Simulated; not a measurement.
Geometry optimisation, RKS PBE-D4/6-31G.

Input file:

```yaml
crystal:
  periodic: [false, false, false]
  atoms:
    - { symbol: B, position_ang: [-1.2649, -2.1761, 1.3865] }
    - { symbol: B, position_ang: [-0.1063, -1.0879, 1.8243] }
    - { symbol: B, position_ang: [0.529, 0.0937, 0.8267] }
    - { symbol: C, position_ang: [0.1535, 0.455, -0.6183] }
    - { symbol: "N", position_ang: [-0.948, -0.1351, -1.1423] }
    - { symbol: Si, position_ang: [0.9687, 1.7892, -1.5485] }
    - { symbol: H, position_ang: [-1.7514, -2.1174, 0.2953] }
    - { symbol: H, position_ang: [-1.6607, -2.916, 2.1443] }
    - { symbol: H, position_ang: [0.3448, -1.1832, 2.9559] }
    - { symbol: H, position_ang: [1.4659, 0.7088, 1.3164] }
    - { symbol: H, position_ang: [-1.3022, 0.1124, -2.0457] }
    - { symbol: H, position_ang: [0.80252, 1.59285, -2.9855] }
    - { symbol: H, position_ang: [0.3488, 3.016, -1.19257] }
    - { symbol: H, position_ang: [2.38288, 1.82017, -1.20671] }
basis:
  gaussian: { orbitals: "6-31G" }
hamiltonian:
  xc: pbe
  dispersion: d4
relax:
  f_tol: 0.015
  max_steps: 40
```

Command:

```bash
$ dft run input.yaml --threads 1 --pin off --max-ram 2048MiB --backend cpu --events-out ev --progress --plain --runs-dir out
```

Task: Where does it end, and by what steps?

Result: It converged. Limits of this set-up: no polarisation functions. After 39 steps the energy has fallen by 4.315 eV; H8 moved furthest, 1.95 Å. Parted: B1–H7. Joined: B1–N5, B2–H7.

| step | energy less start (eV) | largest force component (eV/Å) | accepted |
| --- | --- | --- | --- |
| 0 | 0.0000 | 3.155 | yes |
| 2 | -0.9224 | 0.494 | yes |
| 4 | -1.3327 | 0.941 | yes |
| 6 | -1.8728 | 0.736 | yes |
| 8 | -2.2377 | 0.545 | yes |
| 10 | -2.4304 | 0.447 | yes |
| 12 | -2.5127 | 0.412 | yes |
| 14 | -2.7241 | 0.593 | yes |
| 16 | -3.4411 | 1.309 | yes |
| 18 | -3.7993 | 0.503 | yes |
| 20 | -3.8464 | 0.201 | yes |
| 22 | -3.8642 | 0.229 | yes |
| 24 | -3.9770 | 0.793 | yes |
| 26 | -4.2409 | 0.838 | yes |
| 28 | -4.2938 | 0.309 | yes |
| 30 | -4.3108 | 0.137 | yes |
| 32 | -4.3119 | 0.060 | yes |
| 34 | -4.3142 | 0.037 | yes |
| 36 | -4.3147 | 0.017 | yes |
| 38 | -4.3149 | 0.017 | yes |
| 39 | -4.3150 | 0.009 | yes |

```xyz
14
Properties=species:S:1:pos:R:3
B -1.168 -1.134 0.674
B 0.225 -1.493 1.588
B 0.540 0.040 1.112
C 0.137 0.410 -0.334
N -0.933 -0.377 -0.614
Si 0.844 1.718 -1.551
H -0.209 -2.273 0.621
H -2.272 -1.431 1.039
H 0.254 -2.062 2.640
H 0.867 0.839 1.955
H -1.401 -0.455 -1.518
H 0.357 1.422 -2.956
H 0.370 3.096 -1.145
H 2.351 1.672 -1.502
```

Whether the end is a true minimum wasn't checked by a vibrational analysis.

Run time: 2.9 min on 1 thread of Arm Neoverse V2, on a shared host, peak memory 0.18 GiB.
